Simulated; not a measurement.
Results of a calculation; reference values are marked as such.
Species: Ta III. Configuration: [Xe] 4f14 5d3.

Level of theory: scalar-relativistic Kohn-Sham, SOGGA, spin-unpolarised, spherical densities, point nucleus (a radial shooting solver on a logarithmic mesh with Libxc functionals).

Energy parts (eV):
part                       energy
total                  -424456.50
kinetic                 466415.63
electron-nucleus      -1047424.90
Hartree                 164974.91
exchange-correlation     -8422.14

Orbitals (lengths in bohr, moments of r in powers of bohr):
| orbital | occ. | eigenvalue (eV) | <1/r> |
|---|---|---|---|
| 1s | 2 | -67362.25 | 85.44 |
| 2s | 2 | -11586.48 | 19.96 |
| 2p | 6 | -10156.15 | 18.15 |
| 3s | 2 | -2665.931 | 7.387 |
| 3p | 6 | -2240.585 | 6.834 |
| 3d | 10 | -1744.237 | 6.462 |
| 4s | 2 | -555.5753 | 3.135 |
| 4p | 6 | -416.0451 | 2.851 |
| 4d | 10 | -237.5015 | 2.532 |
| 4f | 14 | -40.1692 | 2.003 |
| 5s | 2 | -88.4654 | 1.212 |
| 5p | 6 | -54.8688 | 1.014 |
| 5d | 3 | -18.2045 | 0.6522 |
| 6s | 0 | -18.2443 | 0.4387 |
| 6p | 0 | -12.3251 | 0.3457 |

The highest occupied level is 5d at -18.204 eV. The configuration is held as typed, so some empty levels lie below it. Summed over all electrons, <r^2> = 41.32 bohr^2, which gives a Langevin (diamagnetic) susceptibility term of -32.7 x 10^-6 cm^3/mol.

Cost: the calculation behind this took 0.24 s (wall time) on one thread (processor not recorded).
